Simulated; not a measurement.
Reactions of C$_{2}$HClF$_{2}$Si, SMILES `C#C[Si](F)(F)Cl`.

Program: an electronic-structure code. Geometries: PBE0-D4/def2-TZVP. ΔE: electronic, gas phase. CBS: MP2 limit from def2 TZ/QZ plus the TZ coupled-cluster correction, frozen cores. This one scheme is used for every species. DFT in def2-TZVPP. For Br, Ge outer-core shells are correlated without core-valence functions, which leaves a few kJ/mol of doubt a bond. Scalar relativity is left out up to krypton. Each species was taken in one conformer, which may not be the lowest.

| reaction | ωB97X-V (kcal/mol) | B97M-V (kcal/mol) | CCSD(T)/CBS(def2) (kcal/mol) |
| --- | --- | --- | --- |
| `C#C[Si](F)(F)Cl` + CH₃SH → `CS[Si](F)(F)Cl` + `C#C` | -5.9 | -4.8 | -5.4 |
| `C#C[Si](F)(F)Cl` + HBr → `F[Si](F)(Cl)Br` + `C#C` | -11.4 | -10.0 | -11.4 |
| `C#C[Si](F)(F)Cl` + `[OH][GeH2][SiH3]` → `C#C[O][GeH2][SiH3]` + `F[SiH](F)Cl` | 23.4 | 25.7 | 27.2 |
| `C#C[Si](F)(F)Cl` + `CC(O)O` → `C#COC(C)O` + `F[SiH](F)Cl` | 27.9 | 29.9 | 31.7 |

Largest T1 diagnostic: 0.013, for `C#C[O][GeH2][SiH3]`.

Wall-clock times of runs on species here: PBE0-D4/def2-TZVP vibrational analysis (11 runs), 3.5 s to 6.3 min each. They ran on 2 to 4 threads of various AMD EPYC, Arm Neoverse and Intel Xeon processors (where recorded). Some shared hosts; development build.
